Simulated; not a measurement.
Species: neutral titanium. Configuration: [Ar] 3d(up 1.5, down 0.5) 4s2 (fractional occupations, a model configuration). Calculated with a radial shooting solver on a logarithmic mesh with Libxc functionals: non-relativistic Kohn-Sham, BLYP, spin-polarised, spherical densities, point nucleus.

Radial electron density D(r) = 4 pi r^2 rho(r):

r (bohr)  D(r) (e/bohr)   spin D(r)
0.005161          1.905  0.00000313
0.006774          3.057  0.00000487
0.008891          4.799  0.00000722
0.01167           7.317  0.00000983
0.01532           10.74   0.0000111
0.02011           15.01  0.00000657
0.02639           19.68  -0.0000149
0.03464           23.76  -0.0000769
0.04547           25.92   -0.000220
0.05968           25.17   -0.000491
0.07834           22.13   -0.000853
0.1028            19.61   -0.000880
0.135             20.79     0.00107
0.1772            25.35     0.00950
0.2325            27.91      0.0340
0.3052            23.28      0.0902
0.4006            13.96       0.194
0.5259            8.253       0.349
0.6903            8.993       0.520
0.906             10.24       0.617
1.189             7.665       0.577
1.561             3.806       0.435
2.049             1.676       0.272
2.689             1.035       0.137
3.53             0.7073      0.0467
4.634            0.3477     0.00584
6.082            0.1036    -0.00217
7.983           0.01651   -0.000924
10.48          0.001233   -0.000117

D(r) has 3 maxima, at r = 0.0489, 0.227, 0.871 bohr, and minima at 0.110, 0.570 bohr, inside which lie 2.14, 10.43 electrons.

Cost: the run behind this took 0.2 s of wall time on one thread (processor not recorded).
